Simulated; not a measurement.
Values are calculated unless marked as measured or tabulated.
Species: Ho IV. Configuration: [Xe] 4f10 (the NIST ground configuration). Code: a radial shooting solver on a logarithmic mesh with Libxc functionals. Model: Dirac Kohn-Sham, PBE, spin-unpolarised, spherical densities, point nucleus; open shells are shared between the two j in proportion to 2j + 1.

X-ray form factor f0, the Fourier transform of the density (f0(0) = 64):

sin(theta)/lambda (1/angstrom)  f0 (electrons)
0.05                                    63.387
0.1                                     61.643
0.15                                    59.021
0.2                                     55.852
0.25                                    52.457
0.3                                     49.084
0.4                                     42.949
0.5                                     37.849
0.6                                     33.620
0.8                                     26.975
1                                       22.205
1.25                                    18.335
1.5                                     15.897
2                                       12.385

Time and hardware: the calculation behind this needed 0.21 s on one thread (processor not recorded).
